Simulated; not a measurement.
Computed with an electronic-structure code on PBE0-D4/def2-TZVP structures; ΔE is electronic, products minus reactants. CCSD(T)/CBS adds triple-zeta CCSD(T) − MP2 to the extrapolated MP2 energy (def2 sets, frozen cores). DFT in def2-TZVPP. For Ga outer-core shells are correlated without core-valence functions, which leaves a few kJ/mol of doubt a bond. Scalar relativity is left out up to krypton. One conformer a species, not always the lowest. Close contacts that the SMILES don't draw, and that count in the energies: H···Al 1.99 Å in `B[NH][AlH][Cl]`.

`[BH2][Ga]([OH])[F]` + `[NH2][AlH][Cl]` → `B[NH][AlH][Cl]` + `[OH][GaH][F]`  (cleavage of the B–Ga bond)

`[BH2][Ga]([OH])[F]`:

Cartesian coordinates in Å:
```
B -0.035 -1.567 0.262
Ga -0.103 0.442 -0.236
O 0.678 1.796 0.612
F -1.009 1.007 -1.644
H -0.853 -2.046 0.986
H 0.818 -2.277 -0.177
H 0.505 2.645 0.196
```

`[NH2][AlH][Cl]`:

Cartesian coordinates in Å:
```
N 0.945 -0.111 -0.277
Al -0.720 0.231 0.165
Cl -1.837 -1.327 1.017
H 1.572 0.559 -0.691
H 1.405 -0.998 -0.153
H -1.364 1.646 -0.062
```

`B[NH][AlH][Cl]`:

Cartesian coordinates in Å:
```
B 0.614 -0.161 1.002
N -0.401 0.678 0.613
Al -0.322 0.061 -1.087
Cl -1.672 -1.445 -1.661
H 1.069 -0.815 0.031
H 1.111 -0.368 2.064
H -0.920 1.273 1.235
H 0.521 0.777 -2.198
```

`[OH][GaH][F]`:

Cartesian coordinates in Å:
```
O -0.906 0.510 0.790
Ga 0.398 -0.185 -0.186
F 1.831 -0.454 0.776
H -1.718 0.678 0.308
H 0.395 -0.550 -1.687
```

```json
{"level": "B97M-V", "ΔE (kJ/mol)": "-129.4"}
{"level": "PBE0-D4", "ΔE (kJ/mol)": "-126.3"}
{"level": "ωB97M-V", "ΔE (kJ/mol)": "-125.7"}
{"level": "r2SCAN", "ΔE (kJ/mol)": "-129.8"}
{"level": "BHLYP", "ΔE (kJ/mol)": "-115.2"}
{"level": "CAM-B3LYP", "ΔE (kJ/mol)": "-119.8"}
{"level": "CCSD(T)/def2-SVP", "ΔE (kJ/mol)": "-146.0"}
{"level": "MP2/CBS(def2)", "ΔE (kJ/mol)": "-123.8"}
```

(1) What does CCSD(T)/CBS give? (An estimate is asked.)

Largest T1 diagnostic among the species: 0.015.

Results:

(1) The calculation gave: -119.8 kJ/mol. The listed levels differ from it by -9.6, -6.5, -5.9, -10.0, 4.6, 0.0, -26.2, -4.0 kJ/mol.

At CCSD(T), def2-SVP lies −26.2 kJ/mol from the extrapolated value and def2-TZVPP −3.4 kJ/mol. In def2-TZVPP, CCSD(T) changes the Hartree–Fock value by −18.9 kJ/mol (the triples alone add −4.8 kJ/mol) and MP2 changes it by −22.9 kJ/mol. Leaving LDA and LC-ωPBE aside and taking each functional with its dispersion term where it has one, the values, not all of them listed here, spread over 13.4 kJ/mol, from r2SCAN-D4 to BHLYP-D4. LDA lies −22.2 kJ/mol from PBE without D4.

CCSD(T)/CBS has its own doubt, a few kJ/mol and more with outer-core shells, so smaller differences from it don't rank the levels.

Wall times of runs on species here (5 to 8 atoms): CCSD(T)/def2-SVP single point (4 runs), 0.5 to 5 s each; BHLYP-D4/def2-TZVPP single point (4 runs), 1.1 to 3 s each; r2SCAN-D4/def2-TZVPP single point (4 runs), 3.1 to 8 s each; B97M-V/def2-TZVPP single point (4 runs), 5 to 9 s each; CCSD(T)/def2-TZVPP single point (4 runs), 6 to 85 s each; PBE0-D4/def2-TZVP vibrational analysis (4 runs), 23 to 99 s each. They ran on 2 threads of Arm Neoverse V1 or Intel Xeon 6975P-C (where recorded). Some hosts were shared with other jobs. The program was a development build.
